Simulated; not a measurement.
```xyz
31

C     2.104   -0.696   -2.795
C     1.534    0.374   -1.868
In   -0.145   -0.336   -0.661
C    -2.192    0.335   -1.031
C    -3.245   -0.287   -0.120
C     0.211   -2.088    0.596
C     1.580   -2.089    1.266
O     0.274    1.262    1.159
C     0.412    2.617    0.788
C    -0.451    1.096    2.359
H     1.365   -1.037   -3.527
H     2.430   -1.581   -2.239
H     2.970   -0.339   -3.364
H     2.309    0.712   -1.173
H     1.229    1.251   -2.448
H    -2.205    1.427   -0.945
H    -2.427    0.124   -2.080
H    -3.266   -1.376   -0.213
H    -3.052   -0.070    0.935
H    -4.257    0.074   -0.339
H    -0.588   -2.166    1.342
H     0.102   -2.975   -0.038
H     2.388   -2.062    0.529
H     1.744   -2.977    1.889
H     1.721   -1.216    1.911
H     0.943    3.172    1.569
H    -0.568    3.079    0.620
H     0.990    2.646   -0.134
H    -1.464    1.504    2.265
H    -0.508    0.027    2.561
H     0.063    1.596    3.187
```

Total charge 0; spin multiplicity 1. In: def2 effective core potential.

List the r2SCAN/def2-TZVPP orbital energies in eV (the Gaussian-basis code of the program). (Best estimate.)

The program gave: Occupied: -517.15, -274.79, -274.79, -272.44, -272.40, -272.38, -272.15, -272.12, -272.10, -123.86, -80.60, -80.27, -80.27, -28.35, -19.57, -19.11, -19.02, -19.02, -17.92, -17.76, -17.74, -17.63, -17.54, -17.19, -15.11, -14.90, -14.84, -13.05, -13.01, -12.77, -10.67, -10.65, -10.54, -10.49, -10.37, -10.09, -9.98, -9.83, -9.25, -8.81, -8.68, -8.63, -8.07, -8.03, -7.99, -7.76, -7.11, -5.13, -5.11. Lowest empty: -0.17, 0.18, 0.81, 0.89, 1.20, 1.64, 2.00, 2.29.
